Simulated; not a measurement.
Species: U. Configuration: [Rn] 5f3 7s2 7d1 (not the ground configuration). Method: scalar-relativistic Kohn-Sham, r2SCAN, spin-polarised, spherical densities, finite nucleus; open shells are filled with parallel spins first (spin-orbit coupling, left out, can overturn this in heavy ions); meta-GGA in the generalised Kohn-Sham scheme; Fermi nuclear charge, rms radius 5.8571 fm; computed with a radial shooting solver on a logarithmic mesh with Libxc functionals.

Radial electron density D(r) = 4 pi r^2 rho(r):

r (bohr),D(r) (e/bohr),spin D(r)
0.0005464,9.706,0.0000147
0.0007769,15.76,0.0000236
0.001105,25.06,0.0000369
0.001571,38.78,0.0000555
0.002233,57.76,0.0000787
0.003176,81.58,0.000101
0.004552,107.6,0.000109
0.006472,127.3,0.0000706
0.009203,132.6,-0.0000547
0.01309,123.0,-0.000302
0.01861,117.4,-0.000670
0.02646,141.3,-0.00120
0.03762,177.4,-0.00230
0.05349,167.8,-0.00358
0.07606,142.8,0.00773
0.1082,170.8,0.0883
0.155,143.1,0.321
0.2204,106.9,0.547
0.3134,123.1,0.334
0.4457,64.57,-0.0159
0.6337,39.70,0.764
0.901,26.69,2.19
1.281,13.09,2.24
1.822,6.962,1.12
2.59,2.298,0.325
3.683,0.8786,0.0449
5.237,0.2874,0.0116
7.507,0.1044,0.0803
10.67,0.1053,0.105
15.18,0.05244,0.0524
21.58,0.005916,0.00592
30.69,0.0001032,0.000103

D(r) has 5 maxima, at r = 0.00856, 0.0424, 0.118, 0.292, 9.85 bohr, and minima at 0.0173, 0.0749, 0.208, 8.00 bohr, inside which lie 1.84, 10.85, 30.06, 91.19 electrons.

Timing: the calculation behind this took 0.28 s on one thread (processor not recorded).
